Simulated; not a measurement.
U7+, 85 electrons, occupied as [Hg] 6p5. Method: Dirac Kohn-Sham, PBE, spin-unpolarised, spherical densities, finite nucleus; open shells fill j = l - 1/2 first; Fermi nuclear charge, rms radius 5.8571 fm; computed with a radial shooting solver on a logarithmic mesh with Libxc functionals.

Radial electron density D(r) = 4 pi r^2 rho(r):

```
   r/bohr * D(r) (the largest magnitude, 178, reaches the edge; | marks zero)
 0.000547 |  *
0.0006317 |   *
0.0007295 |    *
0.0008425 |     *
0.0009808 |      *
 0.001133 |       *
 0.001308 |         *
 0.001511 |           *
 0.001745 |             *
 0.002015 |                *
 0.002327 |                   *
 0.002688 |                      *
 0.003129 |                         *
 0.003613 |                             *
 0.004173 |                                *
 0.004819 |                                   *
 0.005566 |                                      *
 0.006428 |                                         *
 0.007423 |                                          *
 0.008573 |                                           *
 0.009981 |                                           *
  0.01153 |                                          *
  0.01331 |                                        *
  0.01537 |                                      *
  0.01775 |                                      *
   0.0205 |                                      *
  0.02368 |                                         *
  0.02735 |                                            *
  0.03184 |                                                 *
  0.03677 |                                                     *
  0.04246 |                                                      *
  0.04904 |                                                    *
  0.05664 |                                                 *
  0.06541 |                                             *
  0.07554 |                                           *
  0.08724 |                                              *
   0.1016 |                                                  *
   0.1173 |                                                    *
   0.1355 |                                                  *
   0.1564 |                                          *
   0.1807 |                                   *
   0.2086 |                                *
    0.241 |                                  *
   0.2783 |                                     *
    0.324 |                                    *
   0.3741 |                             *
   0.4321 |                     *
    0.499 |               *
   0.5763 |            *
   0.6656 |           *
   0.7686 |         *
   0.8877 |       *
    1.033 |     *
    1.193 |   *
    1.378 |  *
    1.592 | *
    1.838 |*
    2.123 |*
    2.452 *
    2.832 *
    3.297 *
    3.807 *
    4.397 *
```

D(r) has 4 maxima, at r = 0.00885, 0.0421, 0.117, 0.292 bohr, and minima at 0.0180, 0.0743, 0.209 bohr, inside which lie 2.07, 10.92, 30.15 electrons.

The run behind this needed 0.19 s of wall time on one thread (processor not recorded).
